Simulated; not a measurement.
The numbers below are computed, except where a source is named.
Neutral molybdenum, configuration [Kr] 4d5 5s1 (the NIST ground configuration).

Code: a radial shooting solver on a logarithmic mesh with Libxc functionals. Model: scalar-relativistic Kohn-Sham, r2SCAN, spin-unpolarised, spherical densities, finite nucleus; meta-GGA in the generalised Kohn-Sham scheme; Fermi nuclear charge, rms radius 4.4091 fm.

Energy parts (eV):
| part | energy |
|---|---|
| total | -110182.427 |
| kinetic | 113608.579 |
| electron-nucleus | -265526.592 |
| Hartree | 45106.581 |
| exchange-correlation | -3370.995 |

Orbitals (lengths in bohr, moments of r in powers of bohr; r(max) is where P^2 peaks):
orbital  occ.  eigenvalue (eV)     <r^2>   r(max)
1s          2        -19866.04  0.001670  0.02287
2s          2        -2818.053   0.02782   0.1295
2p          6        -2516.741   0.02193   0.1036
3s          2        -485.1511    0.2097   0.3830
3p          6        -385.4341    0.2151   0.3769
3d         10        -223.7018    0.2074   0.3235
4s          2         -66.2643     1.401   0.9908
4p          6         -39.6881     1.767    1.072
5s          1          -4.0233     15.00    2.984
4d          5          -3.7160     5.040    1.378

The highest occupied level is 4d at -3.716 eV. Summed over all electrons, <r^2> = 57.58 bohr^2, which gives a Langevin (diamagnetic) susceptibility term of -45.6 x 10^-6 cm^3/mol. The electron density at the nucleus is 9.263e+04 e/bohr^3 (large components only).

Run time: the calculation behind this took 0.18 s of wall time on one thread (processor not recorded).
